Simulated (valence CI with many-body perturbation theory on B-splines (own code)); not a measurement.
## E1 line list for Bk LXVII

Method: valence CI with perturbative core correlation (CI+MBPT): three valence electrons over a frozen Dirac-Fock core [Ar] 3d10, radial functions for each j: 11 s, 11 p, 10 d, 8 f, 5 g, 2 h, with the one-electron correlation potential Σ1, the two-electron term Σ2, the three-electron term Σ3, Breit, model QED; selected CI, second order for the rest, scaled by the run's own slope (own B-spline code, finite nucleus).

The last digits are not significant, and no measured levels were compared; by estimate large intervals hold to a few tenths of a per cent, small ones and those within an open d or f shell to about a per cent.

Lines 101 to 150 of 543 in falling wavelength, among levels below 1927.5 eV, chosen from the strongest by gf and those to the six lowest levels. Wavelengths and rates use the calculated energies. Electric multipoles are in the length gauge, E1 and E2 with the static RPA response of the core. Weak lines are less certain than strong ones. Lines between different terms over intervals too small for the method are left out, as are lines whose strength nearly cancels. Where a level lies close to another of its J and parity, the split of strength between their lines is uncertain. The highest levels of a list are the least certain.

Levels are named by their leading jj configuration (3d3/2^4 stands for four electrons in 3d with j = 3/2), which in mixed levels can hold well under half, so a name can repeat and another be missing. Letters in brackets count levels of one name in rising energy.

| λ vac (nm) | Upper | Lower | A (s⁻¹) | S (a.u.) |
| --- | --- | --- | --- | --- |
| 4.323 | (4s 4d3/2 4f7/2) J=11/2 | (4s 4d3/2 4d5/2) J=9/2 | 2.83e+11 | 1.35e-01 |
| 4.317 | (4p1/2 4p3/2 4f7/2) J=11/2 | (4p1/2 4p3/2 4d5/2) J=9/2 | 4.35e+11 | 2.08e-01 |
| 4.298 | (4p1/2 4p3/2 4f7/2) J=9/2 [a] | (4p1/2 4p3/2 4d5/2) J=7/2 [a] | 5.58e+11 | 2.19e-01 |
| 4.297 | (4p1/2 4p3/2 4f7/2) J=9/2 [b] | (4p1/2 4p3/2 4d5/2) J=9/2 | 1.45e+11 | 5.69e-02 |
| 4.261 | (4s 4p3/2 4f7/2) J=11/2 | (4s 4p3/2 4d5/2) J=9/2 | 5.48e+11 | 2.51e-01 |
| 4.259 | (4p1/2 4p3/2 4f7/2) J=5/2 [b] | (4p1/2 4p3/2 4d5/2) J=5/2 [a] | 1.75e+11 | 4.00e-02 |
| 4.236 | (4p1/2 4p3/2 4f7/2) J=3/2 | (4p1/2 4p3/2 4d5/2) J=3/2 [a] | 2.10e+11 | 3.15e-02 |
| 4.235 | (4p1/2 4p3/2 4f7/2) J=7/2 [c] | (4p1/2 4p3/2 4d5/2) J=7/2 [a] | 1.24e+11 | 3.73e-02 |
| 4.208 | (4s 4p3/2 4f7/2) J=9/2 [c] | (4s 4p3/2 4d5/2) J=7/2 [a] | 2.50e+11 | 9.18e-02 |
| 4.171 | (4s 4p3/2 4f7/2) J=9/2 [b] | (4s 4p3/2 4d5/2) J=9/2 | 1.90e+11 | 6.80e-02 |
| 4.157 | (4s 4d5/2 4f7/2) J=9/2 | (4s 4p3/2 4f7/2) J=7/2 [b] | 8.66e+10 | 3.07e-02 |
| 4.108 | (4s 4p1/2 4d5/2) J=5/2 [a] | (4s 4p1/2 4p3/2) J=3/2 [b] | 1.19e+10 | 2.44e-03 |
| 4.066 | (4s 4d3/2 4d5/2) J=7/2 [b] | (4s 4p3/2 4d3/2) J=5/2 [b] | 1.49e+11 | 3.94e-02 |
| 4.052 | (4s 4p3/2 4d5/2) J=3/2 [a] | (4s 4p3/2^2) J=3/2 | 3.73e+11 | 4.90e-02 |
| 4.032 | (4s 4d5/2^2) J=5/2 | (4s 4p3/2 4d5/2) J=3/2 [b] | 4.90e+11 | 9.52e-02 |
| 4.030 | (4s 4d5/2 4f5/2) J=11/2 | (4s 4p3/2 4f7/2) J=9/2 [b] | 3.18e+11 | 1.23e-01 |
| 3.996 | (4p1/2 4d3/2 4d5/2) J=7/2 [a] | (4p1/2 4p3/2 4d3/2) J=7/2 | 1.81e+11 | 4.57e-02 |
| 3.970 | (4p1/2 4d5/2^2) J=3/2 | (4p1/2 4p3/2 4d5/2) J=1/2 | 6.04e+11 | 7.46e-02 |
| 3.969 | (4s 4d3/2 4d5/2) J=5/2 [b] | (4s 4p3/2 4d3/2) J=5/2 [b] | 2.66e+11 | 4.93e-02 |
| 3.968 | (4s 4d5/2^2) J=3/2 | (4s 4p3/2 4d5/2) J=5/2 [b] | 2.75e+11 | 3.39e-02 |
| 3.961 | (4p1/2 4d5/2^2) J=5/2 | (4p1/2 4p3/2 4d5/2) J=3/2 [b] | 4.27e+11 | 7.86e-02 |
| 3.960 | (4p1/2 4d3/2 4d5/2) J=9/2 | (4p1/2 4p3/2 4d3/2) J=7/2 | 1.72e+11 | 5.29e-02 |
| 3.959 | (4s 4d5/2 4f5/2) J=5/2 [b] | (4s 4p3/2 4f5/2) J=3/2 [b] | 3.98e+11 | 7.31e-02 |
| 3.955 | (4s 4d5/2 4f5/2) J=9/2 [b] | (4s 4p3/2 4f5/2) J=7/2 [b] | 1.36e+12 | 4.14e-01 |
| 3.954 | (4s 4d5/2^2) J=9/2 | (4s 4p3/2 4d5/2) J=7/2 [b] | 7.58e+11 | 2.31e-01 |
| 3.951 | (4s 4d5/2^2) J=7/2 | (4s 4p3/2 4d5/2) J=5/2 [b] | 1.87e+12 | 4.54e-01 |
| 3.944 | (4s 4d3/2 4f5/2) J=5/2 [b] | (4p1/2 4p3/2 4d5/2) J=3/2 [b] | 1.66e+11 | 3.01e-02 |
| 3.936 | (4p1/2 4d3/2 4d5/2) J=5/2 [b] | (4p1/2 4p3/2 4d3/2) J=5/2 [b] | 2.01e+11 | 3.64e-02 |
| 3.930 | (4s 4d5/2 4f5/2) J=3/2 [b] | (4s 4p3/2 4f5/2) J=3/2 [b] | 3.71e+11 | 4.44e-02 |
| 3.928 | (4s 4d3/2 4d5/2) J=7/2 [a] | (4s 4p3/2 4d3/2) J=7/2 | 1.60e+11 | 3.83e-02 |
| 3.928 | (4p1/2 4d5/2^2) J=7/2 | (4p1/2 4p3/2 4d5/2) J=7/2 [b] | 1.17e+11 | 2.81e-02 |
| 3.925 | (4p1/2 4d5/2^2) J=7/2 | (4p1/2 4p3/2 4d5/2) J=5/2 [b] | 1.87e+12 | 4.46e-01 |
| 3.922 | (4p1/2 4d5/2^2) J=9/2 | (4p1/2 4p3/2 4d5/2) J=7/2 [b] | 1.55e+12 | 4.60e-01 |
| 3.916 | (4s 4d5/2 4f5/2) J=7/2 [b] | (4s 4p3/2 4f5/2) J=5/2 [b] | 7.54e+11 | 1.79e-01 |
| 3.909 | (4s 4d5/2^2) J=3/2 | (4s 4p3/2 4d5/2) J=3/2 [b] | 5.20e+11 | 6.13e-02 |
| 3.900 | (4p1/2 4p3/2 4d5/2) J=3/2 [a] | (4p1/2 4p3/2^2) J=3/2 | 5.20e+11 | 6.08e-02 |
| 3.892 | (4p1/2 4d5/2^2) J=5/2 | (4p1/2 4p3/2 4d5/2) J=7/2 [b] | 1.71e+11 | 2.99e-02 |
| 3.890 | (4p1/2 4p3/2 4d5/2) J=5/2 [a] | (4p1/2 4p3/2^2) J=5/2 | 4.18e+11 | 7.28e-02 |
| 3.890 | (4s 4p1/2 4d5/2) J=5/2 [a] | (4s 4p1/2 4p3/2) J=5/2 | 3.39e+10 | 5.90e-03 |
| 3.888 | (4s 4d5/2 4f7/2) J=9/2 | (4s 4p3/2 4f7/2) J=9/2 [b] | 5.48e+11 | 1.59e-01 |
| 3.879 | (4s 4d3/2 4d5/2) J=1/2 | (4s 4p3/2 4d3/2) J=1/2 [b] | 7.94e+11 | 4.57e-02 |
| 3.879 | (4s 4d3/2 4d5/2) J=5/2 [b] | (4s 4p3/2 4d3/2) J=3/2 [b] | 2.11e+11 | 3.65e-02 |
| 3.877 | (4p1/2 4d3/2 4d5/2) J=5/2 [a] | (4p1/2 4p3/2 4d3/2) J=3/2 [a] | 2.39e+11 | 4.13e-02 |
| 3.872 | (4s 4p1/2 4d5/2) J=3/2 | (4s 4p1/2 4p3/2) J=1/2 | 7.70e+11 | 8.82e-02 |
| 3.869 | (4p1/2 4d3/2 4d5/2) J=7/2 [a] | (4p1/2 4p3/2 4d3/2) J=5/2 [a] | 2.99e+11 | 6.84e-02 |
| 3.869 | (4s 4p1/2 4d5/2) J=5/2 [b] | (4s 4p1/2 4p3/2) J=3/2 [b] | 7.33e+11 | 1.26e-01 |
| 3.867 | (4s 4d5/2 4f7/2) J=13/2 | (4s 4p3/2 4f7/2) J=11/2 | 9.71e+11 | 3.88e-01 |
| 3.866 | (4s 4d5/2 4f5/2) J=5/2 [b] | (4s 4p3/2 4f5/2) J=5/2 [b] | 2.78e+11 | 4.76e-02 |
| 3.858 | (4s 4d3/2 4d5/2) J=7/2 [a] | (4s 4p3/2 4d3/2) J=5/2 [a] | 1.29e+11 | 2.92e-02 |
| 3.853 | (4s 4d5/2 4f5/2) J=7/2 [a] | (4s 4d3/2 4d5/2) J=5/2 [b] | 1.47e+11 | 3.31e-02 |

Cost: the run behind this took 83 s of wall time on one thread of Arm Neoverse V2. The host was shared, so the time is rough.
